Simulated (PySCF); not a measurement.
Several orderings of computed values.

Each SMILES stands for a single optimised conformer of the isolated species, non-relativistic unless stated. Electronic properties by PySCF.

The conformers computed, where there is a choice (atom-mapped SMILES and torsion angles):
- `[CH2:1]=[CH:2][C:3]1=[N:4][CH2:5]1`: C1–C2–C3–N4 180°
- `[CH3:1][C:2]([CH3:3])([CH3:4])[CH2:5]/[P:6]=[CH:7]\[F:8]`: C1–C2–C5–P6 -60°, C2–C5–P6–C7 180°
- `[CH3:1][n:2]1[cH:3][c:4]([S:5]([CH3:6])(=[O:7])=[O:8])[cH:9][n:10]1`: C3–C4–S5–C6 107°
- `[CH3:1][P@:2](=[O:3])([CH2:4][OH:5])[CH2:6][C:7]([F:8])([F:9])[F:10]`: C1–P2–C4–O5 176°, C1–P2–C6–C7 34°, P2–C6–C7–F8 47°, H–O5–C4–P2 -52°
- `[CH3:1][CH2:2][P@:3](=[O:4])([OH:5])[CH2:6][C:7]([F:8])([F:9])[F:10]`: C1–C2–P3–O4 -178°, C2–P3–C6–C7 -79°, P3–C6–C7–F8 -76°, H–O5–P3–C2 122°
- `[F:1][C:2]1=[CH:3][CH2:4][C:5]([O:6][CH:7]([F:8])[F:9])=[CH:10][CH:11]=[CH:12]1`: C4–C5–O6–C7 -158°, C5–O6–C7–F8 -84°
- `[CH3:1][SiH:2]([CH3:3])[S:4][CH2:5][CH:6]([F:7])[F:8]`: C1–Si2–S4–C5 44°, Si2–S4–C5–C6 73°, S4–C5–C6–F7 -79°
- `[CH2:1][C:2](=[CH2:3])[O:4][CH:5]=[O:6]`: C1–C2–O4–C5 -47°, C2–O4–C5–O6 -1°

The conformers of `FC(F)[C@H]1CC(=S)C[SiH2]1` and `PCCP1CCSCC1` aren't listed.

(1) Rank by HOMO energy, highest first (PBE0/pcSseg-1 at GFN2-xTB geometries).
A. `C1C(=CCC(=CC=1)OC(F)F)F`
B. `FC(F)[C@H]1CC(=S)C[SiH2]1`
C. `C[P@](=O)(CO)CC(F)(F)F`
D. `CC[P@](=O)(O)CC(F)(F)F`
E. `CC(C)(C)C/P=C\F`
F. `Cn1cc(S(C)(=O)=O)cn1`
G. `C=CC1=NC1`

(2) Give the two extremes of that set in hartree.

(3) Rank by dipole moment, lowest first (PBE0/pcSseg-1 at GFN2-xTB geometries).
A. `CC[P@](=O)(O)CC(F)(F)F`
B. `FC1=CCC(OC(F)F)=CC=C1`
C. `CC(C)(C)C/P=C\F`
D. `Cn1cc(S(C)(=O)=O)cn1`
E. `C=CC1=NC1`
F. `C[SiH](C)SCC(F)F`
G. `C/C=C\C#N`

(4) By how much do the two ends of that ranking differ?

(5) Rank by smallest rotational constant, highest first (GFN2-xTB).
A. `FC1=CCC(OC(F)F)=CC=C1`
B. `C/C=C\C#N`
C. `O(C([CH2])=C)C=O` [radical]
D. `C=CC1=NC1`

(6) By how much do the two ends of that ranking differ?

(7) Rank by HOMO–LUMO gap, lowest first (PBE0/pcSseg-1 at GFN2-xTB geometries).
A. `Cn1cc(S(C)(=O)=O)cn1`
B. `PCCP1CCSCC1`
C. `C[P@](=O)(CO)CC(F)(F)F`
D. `FC(F)[C@H]1CC(=S)C[SiH2]1`
E. `FC1=CCC(OC(F)F)=CC=C1`
F. `CC[P@](=O)(O)CC(F)(F)F`
G. `C=CC1=NC1`
H. `CC(C)(C)C/P=C\F`

(8) By how much do the two ends of that ranking differ?

## Answers

(1) B (-6.42 eV), A (-6.92 eV), E (-7.10 eV), G (-7.60 eV), C (-7.79 eV), F (-7.95 eV), D (-8.17 eV).

(2) `CC[P@](=O)(O)CC(F)(F)F`: -0.300 Eh; `FC(F)[C@H]1CC(=S)C[SiH2]1`: -0.236 Eh.

(3) C (0.65 D), B (1.37 D), F (1.61 D), E (3.12 D), A (3.89 D), G (4.24 D), D (5.26 D).

(4) By 4.61 D, between `Cn1cc(S(C)(=O)=O)cn1` and `CC(C)(C)C/P=C\F`.

(5) D (3.090 GHz), B (2.803 GHz), C (2.331 GHz), A (0.445 GHz).

(6) By 2.645 GHz, between `C=CC1=NC1` and `FC1=CCC(OC(F)F)=CC=C1`.

(7) D (4.31 eV), E (5.44 eV), H (5.73 eV), G (5.86 eV), B (6.75 eV), A (7.58 eV), C (8.84 eV), F (9.07 eV).

(8) By 4.76 eV, between `CC[P@](=O)(O)CC(F)(F)F` and `FC(F)[C@H]1CC(=S)C[SiH2]1`.

Time and hardware: 11 timed runs behind this (inputs of 10 to 23 atoms) needed 6.7 s to 2 min of wall time each (median 42 s), on one thread of various AMD EPYC and Intel Xeon processors (where recorded). Some hosts were shared with other jobs, which can slow a run.
